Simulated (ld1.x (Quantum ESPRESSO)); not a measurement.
## Logarithmic derivatives: molybdenum (Mo), PAW

- Element: molybdenum (Mo)
- Generator: ld1.x (Quantum ESPRESSO) 7.5
- Type: PAW
- Functional: PBE
- Relativity: fully relativistic
- Frozen core: [Ar] 3d10 4s2
- Valence charge: 12
- Reference configuration: 4p6 4d5.5 5s0.5 5p0
- Partial waves: 5s (bound): rcut 2.95, rcutus 3.45 bohr; 5s channel at 0.1 Ry: rcut 2.95, rcutus 3.45 bohr; 4p (bound): rcut 1.65, rcutus 1.95 bohr; 5p (bound, empty): rcut 1.65, rcutus 1.95 bohr; 4d (bound): rcut 1.50, rcutus 2.00 bohr; 4d channel at 1.95 Ry: rcut 1.50, rcutus 2.00 bohr
- Local potential: all-electron potential smoothed inside 2.25 bohr (lloc = -1)
- Core correction: a·sin(br)/r model core, default radius (ld1.x builds one for every PAW set, though the input has nlcc=.false.)
- Augmentation charge: BESSEL, radius 1.70 bohr

Open shells are filled in proportion to 2j + 1 (rel_dist='average').

The phase is arctan(r·u′/u) with u = r·R(r), unwrapped; energies in Ry, scanned from -5 to 5 Ry. A pole is an energy at which the radial function vanishes at the test radius. The pseudo phase is shifted by a multiple of π to meet the all-electron one at the reference energy, and phase errors are pseudo minus all-electron; the curves can meet again beyond the range given. Levels narrower than the energy grid can be missing from the lists of poles.

```tsv
channel	radius (bohr)	reference energy (Ry)	poles, all-electron	poles, pseudo	unbroken range about the reference energy with phases within 0.05 rad	phase error 1 Ry above the reference energy (rad)
s	3.74	-0.28	0.44, 4.45	0.44, 4.19	below 4.9	+0.000
d3/2	3.74	-0.23	-0.11, 2.49	-0.11, 2.49	the whole range	+0.000
d5/2	3.74	-0.21	-0.10, 2.51	-0.10, 2.51	the whole range	+0.000
```

The ghost test of this file was not conclusive.

Phases in the s channel:

| E (Ry) | all-electron | pseudo |
| --- | --- | --- |
| -5.00 | 1.445 | 1.445 |
| -4.48 | 1.438 | 1.437 |
| -3.96 | 1.428 | 1.428 |
| -3.44 | 1.416 | 1.415 |
| -2.92 | 1.400 | 1.399 |
| -2.40 | 1.377 | 1.377 |
| -1.88 | 1.342 | 1.342 |
| -1.36 | 1.278 | 1.278 |
| -0.84 | 1.099 | 1.099 |
| -0.32 | -0.411 | -0.411 |
| 0.20 | -1.474 | -1.474 |
| 0.72 | -1.646 | -1.646 |
| 1.24 | -1.774 | -1.773 |
| 1.76 | -2.041 | -2.034 |
| 2.28 | -3.571 | -3.557 |
| 2.80 | -4.425 | -4.432 |
| 3.32 | -4.588 | -4.598 |
| 3.84 | -4.660 | -4.675 |
| 4.36 | -4.706 | -4.730 |
| 4.88 | -4.744 | -4.789 |

Cost: the calculation behind this took 3.7 s (wall time) on one thread (processor not recorded).
